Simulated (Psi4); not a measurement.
Here is a job for Psi4.
```
memory 2 GB

molecule mol {
-1 2
  C    -0.149500   -0.008000   -0.003900
  Cl    1.620700    0.086600    0.042100
  H    -0.435900   -0.647800   -0.832500
  H    -0.493700   -0.425300    0.937000
  H    -0.541500    0.994500   -0.142800
}

set basis def2-sv(p)
set reference uks

energy('tpss')
print_variables()
```

### Question
What does this run give for the nuclear repulsion energy, <S^2>, total energy, number of basis functions?

### Answer

```json
{
  "nuclear_repulsion_energy": "51.5765 Eh",
  "<S^2>": "0.751",
  "total_energy": "-499.8274 Eh",
  "number_of_basis_functions": "38"
}
```

A gas-phase anion may not be bound at this level; its values then depend on the basis.

These values belong to the state on which the SCF converged, which isn't shown to be the lowest.
